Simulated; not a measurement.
Reactions of CH10BNSi2, SMILES `CB(N)[SiH2][SiH3]`.

Computed with an electronic-structure code on PBE0-D4/def2-TZVP structures; ΔE is electronic, products minus reactants. CCSD(T)/CBS adds triple-zeta CCSD(T) − MP2 to the extrapolated MP2 energy (def2 sets, frozen cores). This one scheme is used for every species. Functionals use def2-TZVPP. def2 core potentials past Kr. For Br, Ga, Ge, Te outer-core shells are correlated without core-valence functions, which leaves a few kJ/mol of doubt a bond. Scalar relativity is left out up to krypton. Each species was taken in one conformer, which may not be the lowest.

| reaction | ωB97X-V (eV) | PBE0-D4 (eV) | B2PLYP (eV) | CCSD(T)/CBS(def2) (eV) |
| --- | --- | --- | --- | --- |
| `CB(N)[SiH2][SiH3]` + `O=[CH][GeH3]` → `[CH3][GeH2][CH]=O` + `NB[SiH2][SiH3]` | 0.10 | 0.14 | 0.08 | 0.08 |
| `CB(N)[SiH2][SiH3]` + HBr → `CB(N)Br` + disilane | -1.01 | -0.94 | -1.06 | -1.02 |
| `CB(N)[SiH2][SiH3]` + H₂Te → `CB(N)[TeH]` + disilane | -0.58 | -0.56 | -0.64 | -0.66 |
| `CB(N)[SiH2][SiH3]` + `N=C(O)CO` → `OC/C(O)=N\[SiH3]` + `CB(N)[SiH3]` | -0.41 | -0.30 | -0.46 | -0.41 |
| `CB(N)[SiH2][SiH3]` + `O[SiH2]S` → `O[SiH2]S[SiH2][SiH3]` + `CBN` | -0.71 | -0.69 | -0.72 | -0.75 |
| `CB(N)[SiH2][SiH3]` + `[OH][Al]([F])[SH]` → `[F][Al]([SH])[O][SiH3]` + `CB(N)[SiH3]` | -1.03 | -0.86 | -1.12 | -1.05 |
| `CB(N)[SiH2][SiH3]` + `[OH][Ga]([OH])[Br]` → `[OH][Ga]([Br])[O][SiH3]` + `CB(N)[SiH3]` | -0.92 | -0.74 | -0.99 | -0.94 |
| `CB(N)[SiH2][SiH3]` + `CO[SiH](O)O` → `CO[SiH](O)O[SiH3]` + `CB(N)[SiH3]` | -0.97 | -0.79 | -1.04 | -0.98 |
| `CB(N)[SiH2][SiH3]` + H₂O → `O[SiH2][SiH3]` + `CBN` | -0.91 | -0.76 | -1.00 | -0.87 |
| `CB(N)[SiH2][SiH3]` + `[CH2]1[NH][AlH]1` → `[SiH3][SiH2][N]1[CH2][AlH]1` + `CBN` | -0.79 | -0.69 | -0.85 | -0.81 |

Largest T1 diagnostic: 0.015, for `[CH2]1[NH][AlH]1`.

Wall-clock times of runs on species here (2 to 15 atoms): PBE0-D4/def2-TZVPP single point (25 runs), 0.2 to 8.5 s each on 2 to 4 threads, plus one NVIDIA H100 GPU for 2 of the runs; PBE0-D4/def2-TZVP vibrational analysis (16 runs), 0.8 s to 3.9 min each on 2 to 4 threads, plus one NVIDIA H100 GPU for one of the runs. They ran on various AMD EPYC, Arm Neoverse and Intel Xeon processors (where recorded). Some hosts and some GPUs were shared with other jobs. The program was a development build.
